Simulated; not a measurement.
Results of a calculation; reference values are marked as such.
Species: the radium ion Ra2+. Configuration: [Rn].

Level of theory: scalar-relativistic Kohn-Sham, PBE, spin-unpolarised, spherical densities, point nucleus (a radial shooting solver on a logarithmic mesh with Libxc functionals).

Energy parts (eV):
| part | energy |
|---|---|
| total | -679570.03 |
| kinetic | 786319.68 |
| electron-nucleus | -1708791.68 |
| Hartree | 254765.46 |
| exchange-correlation | -11863.49 |

Orbitals (lengths in bohr, moments of r in powers of bohr; r(90%) holds 90 % of the orbital's charge):
1s: occ. 2; eigenvalue (eV) -104256.6; <1/r> 113.8; r(90%) 0.0268; <r^2> 0.0002957
2s: occ. 2; eigenvalue (eV) -19169.90; <1/r> 26.77; r(90%) 0.0954; <r^2> 0.004446
2p: occ. 6; eigenvalue (eV) -16145.71; <1/r> 22.83; r(90%) 0.0922; <r^2> 0.003896
3s: occ. 2; eigenvalue (eV) -4764.539; <1/r> 9.896; r(90%) 0.232; <r^2> 0.02850
3p: occ. 6; eigenvalue (eV) -3915.388; <1/r> 8.773; r(90%) 0.241; <r^2> 0.03012
3d: occ. 10; eigenvalue (eV) -3130.188; <1/r> 8.180; r(90%) 0.226; <r^2> 0.02502
4s: occ. 2; eigenvalue (eV) -1178.362; <1/r> 4.297; r(90%) 0.492; <r^2> 0.1333
4p: occ. 6; eigenvalue (eV) -900.6643; <1/r> 3.815; r(90%) 0.533; <r^2> 0.1543
4d: occ. 10; eigenvalue (eV) -604.7630; <1/r> 3.443; r(90%) 0.569; <r^2> 0.1700
4f: occ. 14; eigenvalue (eV) -284.9581; <1/r> 3.086; r(90%) 0.605; <r^2> 0.1772
5s: occ. 2; eigenvalue (eV) -254.8840; <1/r> 1.892; r(90%) 1.03; <r^2> 0.5979
5p: occ. 6; eigenvalue (eV) -172.0385; <1/r> 1.634; r(90%) 1.18; <r^2> 0.7650
5d: occ. 10; eigenvalue (eV) -81.5948; <1/r> 1.322; r(90%) 1.46; <r^2> 1.129
6s: occ. 2; eigenvalue (eV) -47.2441; <1/r> 0.7812; r(90%) 2.38; <r^2> 3.111
6p: occ. 6; eigenvalue (eV) -28.6593; <1/r> 0.6207; r(90%) 2.97; <r^2> 4.767

The highest occupied level is 6p at -28.659 eV. For comparison, the ionisation energy in NIST's Atomic Spectra Database is 31 eV (theoretical). In exact Kohn-Sham theory the highest level is minus the ionisation energy, but local and semilocal functionals leave it too shallow, through self-interaction and a potential that decays too fast; potentials with the right tail come closer. The density falls to 0.001 e/bohr^3 at r = 3.92 bohr.

Beside tabulated values, note that scalar-relativistic runs lack spin-orbit coupling.

The run behind this took 0.13 s of wall time on one thread (processor not recorded).
